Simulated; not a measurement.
Ionisation ladder of thulium, from Tm I to Tm IV. Each ion is in the ground configuration listed by NIST, and IE = E(next ion) - E(this ion). Method: scalar-relativistic Kohn-Sham, r2SCAN, spin-polarised, spherical densities, finite nucleus; open shells are filled with parallel spins first (spin-orbit coupling, left out, can overturn this in heavy ions); meta-GGA in the generalised Kohn-Sham scheme; Fermi nuclear charge, rms radius 5.2256 fm; computed with a radial shooting solver on a logarithmic mesh with Libxc functionals.

species  configuration  E (hartree)  IE, Delta-SCF (eV)  -e(HOMO) (eV)     HOMO  IE, NIST (eV)       kind  error (eV)
Tm I     [Xe] 4f13 6s2  -13567.4051               6.013          2.522  4f down          6.184       exp.      -0.171
Tm II    [Xe] 4f13 6s1  -13567.1841              12.033          8.999  4f down          12.07  semi-emp.      -0.032
Tm III       [Xe] 4f13  -13566.7419              25.370         16.736  4f down          23.66  semi-emp.      +1.710
Tm IV        [Xe] 4f12  -13565.8096              44.453         34.436  4f down          42.41  semi-emp.      +2.043

Reference values: NIST Atomic Spectra Database (exp. = measured, semi-emp. = semi-empirical, theory = theoretical value adopted there). Errors are taken from the NIST values before rounding. The ionisation energy per charge of the ion left behind rises most, in proportion, at Tm III ([Xe] 4f13), from 6.016 to 8.457 eV. Against the entries that are not theoretical the mean signed error is +2.3 % and the largest +7.2 %. Open shells are spherical and high-spin; term and fine-structure splittings are not resolved. Spin-orbit splitting is averaged out at the scalar-relativistic level. No tabulated value is given for the 4+ ions of Nd, Pm and Eu to Yb, where it belongs to another shell than the one emptied here.

Run times: 5 timed runs behind this needed 0.28 to 6.2 s of wall time each (median 0.33 s), on one thread (processor not recorded).
